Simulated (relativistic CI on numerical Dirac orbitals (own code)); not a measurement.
Charge states of uranium

Computed by Dirac-Coulomb-Breit CI, KLI orbitals optimised for each configuration, QED by a radiative potential, valence Slater integrals scaled by 0.9 (own radial code, finite nucleus).

Each species is treated in one configuration, given outside its closed core. Radial values are for the open shell of highest l, unscaled and averaged over j; ζ includes the Breit term. Labels give the leading LS character, summed over repeated terms.

| Ion | Configuration | Its lowest level | LS weight (%) | F² (cm⁻¹) | F⁴ (cm⁻¹) | ζ (cm⁻¹) | g_J | g√(J(J+1)) |
| --- | --- | --- | --- | --- | --- | --- | --- | --- |
| U | 5f3.6d.7s2 | 5L°_6 | 81 | 63980 | 41060 | 1663 | 0.744 | 4.82 |
| U⁺ | 5f3.7s2 | 4I°_9/2 | 88 | 66000 | 42480 | 1642 | 0.750 | 3.73 |
| U²⁺ | 5f4 | 5I_4 | 90 | 62310 | 39860 | 1436 | 0.620 | 2.77 |
| U³⁺ | 5f3 | 4I°_9/2 | 88 | 68900 | 44540 | 1639 | 0.749 | 3.73 |
| U⁴⁺ | 5f2 | 3H_4 | 90 | 74200 | 48360 | 1842 | 0.820 | 3.67 |
| U⁵⁺ | 5f | 2F°_5/2 | 100 |  |  | 2045 | 0.856 | 2.53 |
| U⁶⁺ | 4f14.5d10.6s2.6p6 | 1S_0 | 100 |  |  |  |  | 0.00 |
| U⁷⁺ | 4f14.5d10.6s2.6p5 | 2P°_3/2 | 100 |  |  | 64630 | 1.334 | 2.58 |
| U⁸⁺ | 4f14.5d10.6s2.6p4 | 3P_2 | 73 | 68700 |  | 67630 | 1.362 | 3.34 |
| U⁹⁺ | 4f14.5d10.6s2.6p3 | J = 3/2 (mixed) | 44 | 69860 |  | 70670 | 1.411 | 2.73 |
| U¹⁰⁺ | 4f14.5d10.6s2.6p2 | ? | ? | ? | ? | ? | ? | ? |
| U¹¹⁺ | 4f14.5d10.6s2.6p | 2P°_1/2 | 100 |  |  | 76860 | 0.665 | 0.58 |
| U¹²⁺ | 4f14.5d10.6s2 | 1S_0 | 100 |  |  |  |  | 0.00 |
| U¹³⁺ | 4f14.5d10.6s | 2S_1/2 | 100 |  |  |  | 2.001 | 1.73 |
| U¹⁴⁺ | 4f14.5d10 | 1S_0 | 100 |  |  |  |  | 0.00 |
| U¹⁵⁺ | 4f14.5d9 | 2D_5/2 | 100 |  |  | 28320 | 1.199 | 3.55 |
| U¹⁶⁺ | 4f14.5d8 | 3F_4 | 89 | 127700 | 87810 | 29170 | 1.222 | 5.46 |
| U¹⁷⁺ | 4f14.5d7 | 4F_9/2 | 64 | 129100 | 88880 | 30030 | 1.242 | 6.18 |
| U¹⁸⁺ | 4f14.5d6 | J = 4 (mixed) | 38 | 130500 | 89910 | 30900 | 1.283 | 5.74 |
| U¹⁹⁺ | 4f14.5d5 | J = 5/2 (mixed) | 28 | 131800 | 90920 | 31780 | 1.379 | 4.08 |
| U²⁰⁺ | 4f14.5d4 | 3P_0 | 58 | 133100 | 91910 | 32660 |  | 0.00 |
| U²¹⁺ | 4f14.5d3 | 4F_3/2 | 50 | 134400 | 92870 | 33550 | 0.690 | 1.34 |
| U²²⁺ | 4f14.5d2 | 3F_2 | 76 | 135700 | 93810 | 34450 | 0.759 | 1.86 |
| U²³⁺ | 4f14.5d | 2D_3/2 | 100 |  |  | 35350 | 0.797 | 1.54 |

Q: Fill in the row of U¹⁰⁺.

A: Its lowest level 3P_0; LS weight (%) 73; F² (cm⁻¹) 70970; ζ (cm⁻¹) 73750; g√(J(J+1)) 0.00.

At low charge ζ of a weakly bound d or f electron comes out too small.

Cost: 24 timed runs behind this took 0.11 to 0.39 s of wall time each (median 0.18 s), on one thread (processor not recorded).
